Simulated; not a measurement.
Isoelectronic series with 51 electrons, each ion in its NIST ground configuration. Calculated with a radial shooting solver on a logarithmic mesh with Libxc functionals: scalar-relativistic Kohn-Sham, PBE, spin-polarised, spherical densities, finite nucleus; open shells are filled with parallel spins first (spin-orbit coupling, left out, can overturn this in heavy ions); Fermi nuclear charge, rms radius of each element as measured or else 0.836 A^(1/3) + 0.57 fm. Total energies (hartree) and orbital eigenvalues (eV) (* marks an orbital that is empty in some or all of the ions):

ion        configuration  E (hartree)     5p up*   5s down*
Sb     [Kr] 4d10 5s2 5p3  -6481.32141    -5.4668   -11.5917
Ba5+   [Kr] 4d10 5s2 5p3   -8129.4475   -67.6663   -81.3089
Pm10+  [Kr] 4d10 4f3 5s2   -9993.3795  -154.4013  -177.8078
Dy15+      [Kr] 4d10 4f5  -12083.4271  -272.5208  -304.5553
Lu20+      [Kr] 4d10 4f5  -14407.8471  -425.6549  -470.7994
Os25+      [Kr] 4d10 4f5  -16974.5107  -609.2384  -670.2103
Tl30+      [Kr] 4d10 4f5  -19795.1232  -823.2424  -903.6356
Rn35+      [Kr] 4d10 4f5  -22883.5241  -1067.918  -1172.395
Pa40+      [Kr] 4d10 4f5  -26257.6707  -1343.679  -1478.299
Cm45+      [Kr] 4d10 4f5  -29937.6639  -1651.069  -1823.584

Run times: 10 timed runs behind this needed 0.16 to 0.19 s of wall time each (median 0.17 s), on one thread (processor not recorded).
